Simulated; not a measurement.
Problem. Name a neutral molecule of B, C, F, Si and H with HOMO–LUMO gap (ωB97M-V/def2-TZVPP) between 10.70 and 11.00 eV and HOMO energy (PBE/def2-TZVPP) between -6.70 and -6.40 eV (PBE0-D4/def2-TZVP geometry).

Solution. `CB(F)[SiH3]` (10.91 eV, -6.65 eV). Other molecules can fit too; these were computed, each in one conformer that needn't be the lowest.

Wall times of runs on this molecule (10 atoms): PBE0-D4/def2-TZVPP single point, 3.4 s; PBE0-D4/def2-TZVP vibrational analysis, 2.4 min. They ran on 2 threads (processor not recorded). The program was a development build.
